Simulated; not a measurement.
Fr LXXXIII, configuration [He] 2s2 2p1. All-electron calculation, non-relativistic Kohn-Sham, LDA (Slater exchange, Perdew-Wang correlation), spin-unpolarised, spherical densities, point nucleus; relativity is left out, which matters for an element this heavy. Program: a radial shooting solver on a logarithmic mesh with Libxc functionals.

Normalised radial functions P(r) = r R(r), r in bohr:

```
   r/bohr * 1s, o 2s (the largest magnitude, 6.83, reaches the edge; | marks zero, & curves that meet)
 0.001029                             | o   *
 0.001237                             | o    *
 0.001499                             |  o    *
 0.001816                             |  o      *
   0.0022                             |   o       *
 0.002666                             |    o        *
  0.00323                             |    o          *
 0.003914                             |     o           *
 0.004743                             |      o            *
 0.005701                             |      o              *
 0.006908                             |       o               *
  0.00837                             |       o                 *
  0.01014                             |       o                  *
  0.01229                             |      o                   *
  0.01489                             |     o                   *
  0.01804                             |   o                   *
  0.02186                             |o                   *
  0.02628                           o |                *
  0.03184                      o      |            *
  0.03858                  o          |        *
  0.04674               o             |    *
  0.05664             o               |  *
  0.06862             o               |*
  0.08315                o            *
   0.1007                   o         *
   0.1211                       o     *
   0.1467                          o  *
   0.1778                            o*
   0.2154                             &
```

1s: eigenvalue -99390 eV, 0 radial nodes, <r> = 0.0174 bohr, 90 % of the charge inside 0.0308 bohr. 2s: eigenvalue -23969 eV, 1 radial node at r = 0.0232 bohr, <r> = 0.0704 bohr, 90 % of the charge inside 0.107 bohr.

The calculation behind this took 0.03 s (wall time) on one thread (processor not recorded).
